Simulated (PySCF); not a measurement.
Isomers of C5H8O2S, mass 132.025 u with the commonest isotopes. Theory: PBE0/def2-SVPD in PySCF (dipole) on a GFN2-xTB geometry, gas phase. One conformer each, none proved a minimum here; rigid rotors.

Question: Order these by rotational constant A, largest first.
A. `[CH3:1][C:2]#[C:3][CH2:4][S:5]([CH3:6])(=[O:7])=[O:8]` with C3–C4–S5–C6 56°
B. `[CH3:1][C:2]1=[CH:3][CH2:4][CH2:5][S:6]1(=[O:7])=[O:8]` with C2–C3–C4–C5 -14°, C3–C4–C5–S6 20°, C4–C5–S6–O7 96°, C1–C2–S6–C5 -170°
C. `[CH3:1][C:2]1=[CH:3][S:4](=[O:5])(=[O:6])[CH2:7][CH2:8]1` with C2–C3–S4–O5 -128°, C3–S4–C7–C8 22°, S4–C7–C8–C2 -25°, C1–C2–C8–C7 -164°

Answer: A (3753 MHz), C (3539 MHz), B (2222 MHz).

Question: Order these by radius of gyration √(Σ m r²/M), largest first.
A. `[CH3:1][C:2]1=[CH:3][CH2:4][CH2:5][S:6]1(=[O:7])=[O:8]` with C2–C3–C4–C5 -14°, C3–C4–C5–S6 20°, C4–C5–S6–O7 96°, C1–C2–S6–C5 -170°
B. `[CH3:1][C:2]1=[CH:3][S:4](=[O:5])(=[O:6])[CH2:7][CH2:8]1` with C2–C3–S4–O5 -128°, C3–S4–C7–C8 22°, S4–C7–C8–C2 -25°, C1–C2–C8–C7 -164° (4-methyl-2,3-dihydrothiophene 1,1-dioxide)
C. `[CH3:1][C:2]#[C:3][CH2:4][S:5]([CH3:6])(=[O:7])=[O:8]` with C3–C4–S5–C6 56°

Answer: C (2.161 Å), B (1.887 Å), A (1.772 Å).

Question: Order these by rotational constant C, smallest first.
A. `[CH3:1][C:2]#[C:3][CH2:4][S:5]([CH3:6])(=[O:7])=[O:8]` with C3–C4–S5–C6 56°
B. `[CH3:1][C:2]1=[CH:3][S:4](=[O:5])(=[O:6])[CH2:7][CH2:8]1` with C2–C3–S4–O5 -128°, C3–S4–C7–C8 22°, S4–C7–C8–C2 -25°, C1–C2–C8–C7 -164° (4-methyl-2,3-dihydrothiophene 1,1-dioxide)
C. `[CH3:1][C:2]1=[CH:3][CH2:4][CH2:5][S:6]1(=[O:7])=[O:8]` with C2–C3–C4–C5 -14°, C3–C4–C5–S6 20°, C4–C5–S6–O7 96°, C1–C2–S6–C5 -170°

Answer: A (905.6 MHz), B (1212 MHz), C (1398 MHz).

| SMILES | point group | Ia (u·Å²) | Ib (u·Å²) | Ic (u·Å²) | κ | μa (D) | μb (D) | μc (D) |
| --- | --- | --- | --- | --- | --- | --- | --- | --- |
| CC1=CS(=O)(=O)CC1 | C1 | 142.82 | 380.99 | 416.83 | -0.90 | 5.89 | 1.74 | 0.69 |
| CC1=CCCS1(=O)=O | C1 | 227.49 | 240.56 | 361.46 | 0.71 | 5.21 | 0.27 | 0.58 |
| CC#CCS(C)(=O)=O | C1 | 134.65 | 540.28 | 558.08 | -0.98 | 4.36 | 0.85 | 2.88 |

Run times: 3 timed runs behind this (TDDFT PBE0/def2-SVPD; inputs of 16 atoms) took 44 to 55 s of wall time each, on one thread of Arm Neoverse V1 or Arm Neoverse V2. The hosts were shared with other jobs, which can slow a run.
